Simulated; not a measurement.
Species: the titanium ion Ti17+. Configuration: [He] 2s2 2p1. Calculated with a radial shooting solver on a logarithmic mesh with Libxc functionals: scalar-relativistic Kohn-Sham, PBE, spin-polarised, spherical densities, finite nucleus; open shells are filled with parallel spins first; Fermi nuclear charge, rms radius 3.5921 fm.

Normalised radial functions P(r) = r R(r), r in bohr:

r,2s down
0.003055,0.1970
0.003701,0.2347
0.004485,0.2786
0.005477,0.3319
0.006637,0.3906
0.008042,0.4570
0.009744,0.5310
0.01181,0.6114
0.01431,0.6962
0.01733,0.7818
0.021,0.8627
0.02565,0.9330
0.03108,0.9756
0.03766,0.9793
0.04563,0.9273
0.05529,0.8017
0.067,0.5869
0.08118,0.2740
0.09836,-0.1324
0.1201,-0.6283
0.1456,-1.1227
0.1764,-1.5620
0.2137,-1.8632
0.259,-1.9541
0.3138,-1.8070
0.3802,-1.4615
0.4606,-1.0177
0.5626,-0.5805
0.6817,-0.2743
0.826,-0.1012
1.001,-0.0278

2s down: eigenvalue -1223.5 eV, 1 radial node at r = 0.0928 bohr, <r> = 0.295 bohr, 90 % of the charge inside 0.452 bohr.

Cost: the run behind this needed 0.07 s of wall time on one thread (processor not recorded).
